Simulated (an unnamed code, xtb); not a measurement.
Gas-phase reaction in SMILES: COB(Br)OC [bromo(dimethoxy)borane] + 5 [H][H] (H2) → B (BH3) + Br (HBr) + 2 C (CH4) + 2 O (H2O)
Each molecule is optimised on its own at B3LYP-D3(BJ)/def2-TZVP (unnamed code), one conformer each, not searched for the lowest.
Geometry of the first species:
```
B
O 1 1.3438
O 1 1.3438 2 118.59
C 3 1.4227 1 125.48 2 -180.00
H 4 1.0879 3 106.90 1 -180.00
H 4 1.0906 5 109.57 3 120.23
H 4 1.0906 5 109.57 6 119.53
C 2 1.4227 1 125.48 3 180.00
H 8 1.0879 2 106.90 1 180.00
H 8 1.0906 9 109.57 2 -120.23
H 8 1.0906 9 109.57 10 -119.53
Br 1 1.9746 2 120.70 8 0.00
```

Quantity: energy of full hydrogenation (electronic energy difference), in kcal/mol. Correlated levels leave the core frozen unless marked. No spin-orbit coupling. Frozen are the shells of the preceding noble gas and the d and f shells that filled before the atom's block. No relativistic terms. CBS(X,Y): correlation extrapolated as X^-3; Hartree-Fock from the larger set.

| level | program | energy of full hydrogenation (kcal/mol) |
|---|---|---|
| GFN2-xTB | xtb | -1.5 |
| HF/cc-pVDZ | unnamed code | 0.5 |
| B3LYP-D4/def2-TZVPD | unnamed code + dftd4 | 17.4 |
| PBE0/STO-3G | unnamed code | 99.0 |

Question: Estimate the value at CCSD(T)/CBS(cc-pVTZ,cc-pVQZ) as computed with the unnamed code.

Answer: 14.2 kcal/mol, so PBE0/STO-3G differs from it by 84.8 kcal/mol.
